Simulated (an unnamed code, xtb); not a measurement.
One start relaxed at several levels (xtb for GFN2-xTB, else the unnamed code in def2-TZVP; the unnamed code runs restricted): C4H6Si, drawn as C=C1CC1=[SiH2].

```xyz
11

C     -0.0104    -0.6527     0.6185
C      1.1801    -0.4537    -0.1369
C      0.1337     0.4473    -0.4843
Si    -0.4775     1.7131    -1.3824
C     -0.7103    -1.2850     1.5468
H      1.3661    -1.2396    -0.8976
H      2.0039     0.0164     0.4386
H      0.3626     2.3661    -2.3971
H     -1.8555     2.1741    -1.1577
H     -0.2637    -2.1000     2.0998
H     -1.7290    -0.9861     1.7523
```
Charge 0, spin multiplicity 1.

Bonds are judged by distance (1.2 times the sum of covalent radii, 1.32 for bridging hydrogen, 1.5 where pieces are held stiffly; atoms across a flat four-ring of two O, N, S or halogen bridges, and doubly bridged s-block atoms, are not joined).

```tsv
level	first stationary point	lowering from it (kcal/mol)	final structure	point group	C–C bonds (Å)	C–Si bonds (Å)	C–H bonds (Å)	lowest mode (cm⁻¹)	rough cost (core-s, shared machine)
GFN2-xTB	minimum	0.0	same bonds	Cs	1.319 to 1.509	1.746	1.077 to 1.085	119	-
B3LYP (VWN5)-D3(BJ)	minimum	0.0	same bonds	Cs	?	?	?	?	400
```

Question: Estimate the withheld B3LYP (VWN5)-D3(BJ) entries.

Answer: 
- B3LYP (VWN5)-D3(BJ), C–C bonds (Å): 1.326 to 1.515
- B3LYP (VWN5)-D3(BJ), C–Si bonds (Å): 1.697
- B3LYP (VWN5)-D3(BJ), C–H bonds (Å): 1.082 to 1.087
- B3LYP (VWN5)-D3(BJ), lowest mode (cm⁻¹): 143

GFN2-xTB: Another start of this set ends 23.1 kcal/mol lower at this level (bonds 3 C–C, 6 C–H, 2 C–Si; C2v).
B3LYP (VWN5)-D3(BJ): Another start of this set ends 38.8 kcal/mol lower at this level (bonds 3 C–C, 6 C–H, 2 C–Si; C2v).
